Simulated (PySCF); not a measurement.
Intended: Br2In, charge +1, singlet, at a GFN2-xTB geometry (such geometries of metal compounds can be far from the true shape) (all electrons, no relativity), CASSCF(6,4)/STO-3G (PySCF).

Input for PySCF:
```python
from pyscf import gto, scf, mcscf
import numpy

mol = gto.M(
    atom='''
In    0.00000000    0.00000000    0.00000000
Br   -0.00000000   -0.00000000   -2.51170250
Br    0.00000000    0.00000000    2.51170250
''',
    basis='sto-3g',
    charge=1,
    verbose=3,
)

mf = scf.RHF(mol)
mf.kernel()
mc = mcscf.CASSCF(mf, 4, 6)
mc.fix_spin_(ss=0.0)
mc.max_cycle_macro = 1
mc.kernel()
occ = numpy.linalg.eigvalsh(mc.fcisolver.make_rdm1(mc.ci, mc.ncas, mc.nelecas))[::-1]
ss = mc.fcisolver.spin_square(mc.ci, mc.ncas, mc.nelecas)[0]
print('natural occupations', occ.round(4), ' <S^2>', round(ss, 4))
```

It wrote (shortened):

```
converged SCF energy = -10772.1703201849
CASSCF energy = -10772.1706999264
CASCI E = -10772.1706999264  E(CI) = -6.97288194794419  S^2 = 0.0000000
natural occupations [1.9997e+00 1.9996e+00 1.9994e+00 1.2000e-03]  <S^2> 0.0
```

Problem. Find the mistake and give the fix.

Solution. max_cycle_macro is too small. The orbital optimisation is cut off after one macro iteration, before it converges. The lines shown don't reveal this (the converged run prints the same natural occupations), so check `mc.converged`. Mend: leave the default.
```diff
 mc.fix_spin_(ss=0.0)
-mc.max_cycle_macro = 1
 mc.kernel()
```
The mended run converges to -10772.170702 Eh, here only slightly below the unconverged -10772.170700 Eh.
